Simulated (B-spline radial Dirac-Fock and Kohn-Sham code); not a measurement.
Bk⁺: non-radiative channels of the 3d5/2 vacancy

System: berkelium as Bk⁺ in the configuration [Rn] 5f9 7s1.

Calculated with a radial B-spline solver, using a relativistic independent-particle model: LDA orbitals of the hole state, radiative multipoles to third order, Auger rates from the Coulomb interaction with a continuum orbital, Dirac-Fock energies. Kinetic energies are configuration averages from the vacuum level; the two-hole energies are estimated from single-hole states.

```
transition  kinetic energy (eV)  width (meV)  share (%)
   M5-N1N5               1424.8          125        3.1
   M5-N2N5               1609.9          126        3.1
   M5-N1N7               1827.4         72.5        1.8
   M5-N3N5               1929.2          178        4.4
   M5-N2N7               2013.4         47.6        1.2
   M5-N4N5               2220.0          259        6.4
   M5-N5N5               2277.8          283        7.0
   M5-N4N7               2624.1          160        3.9
   M5-N5N6               2666.4          249        6.1
   M5-N5N7               2684.0          404       10.0
   M5-N5O4               3060.7         51.5        1.3
   M5-N6N7               3069.7          721       17.8
   M5-N5O5               3073.2         94.5        2.3
   M5-N7N7               3085.9          491       12.1
   M5-N7O5               3478.1         62.5        1.5
   M5-N7O7               3604.0         55.2        1.4
```

The listed channels hold 83 % of the non-radiative rate. Summed by principal shells, of 4.06 eV in all: MNN 80.4 %, MNO 17.8 %, MOO 1.1 %, MNP 0.7 %.
